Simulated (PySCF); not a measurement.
Predicted microwave data (PySCF, PBE0-D3(BJ)/def2-SVP geometry optimisation, gas phase) for one isomer of C3H8SSi:

- Rotational constants: A = 4255, B = 2045, C = 1493 MHz
- Dipole components: |μa| = 1.61 D, |μb| = 0.67 D, |μc| = 0.20 D
- Inertial defect: -27.36 u·Å²
- κ: -0.60

Task: Which structure is it? (One computed conformer of each.)
A. `[SH:1][SiH:2]1[CH2:3][CH2:4][CH2:5]1` with H–S1–Si2–C3 -158°, S1–Si2–C3–C4 -138°, Si2–C3–C4–C5 22°, C3–C4–C5–Si2 -22°, S1–Si2–C5–C4 133°
B. `[SiH3:1][S:2][CH:3]1[CH2:4][CH2:5]1` with Si1–S2–C3–C4 71°
C. `[CH2:1]=[CH:2][CH2:3][SiH2:4][SH:5]` with C1–C2–C3–Si4 -98°, C2–C3–Si4–S5 62°, C3–Si4–S5–H -50°

Result: C. It is C=CC[SiH2]S, an asymmetric top, point group C1. The candidates at the same level (rigid rotor, commonest isotopes):

```csv
SMILES,A (MHz),B (MHz),C (MHz),μa (D),μb (D),μc (D),Δ (u·Å²),point group,rotor
[SiH3]SC1CC1,6590,1885,1589,0.86,1.23,0.39,-26.74,C1,asymmetric top
S[SiH]1CCC1,7316,1804,1641,0.83,0.45,0.67,-41.24,–,near-prolate asymmetric top
C=CC[SiH2]S,4255,2045,1493,1.61,0.67,0.20,-27.36,C1,asymmetric top
```

`[SiH3]SC1CC1` has A 55 % too high; `S[SiH]1CCC1` has A 72 % too high. No structure here is proved a minimum.

Run times: 3 timed runs behind this (PBE0-D3(BJ)/def2-SVP geometry optimisation; inputs of 13 atoms) needed 29 to 96 s of wall time each, on one thread of Arm Neoverse N1 or Arm Neoverse V1. The hosts were shared, so the times are rough.
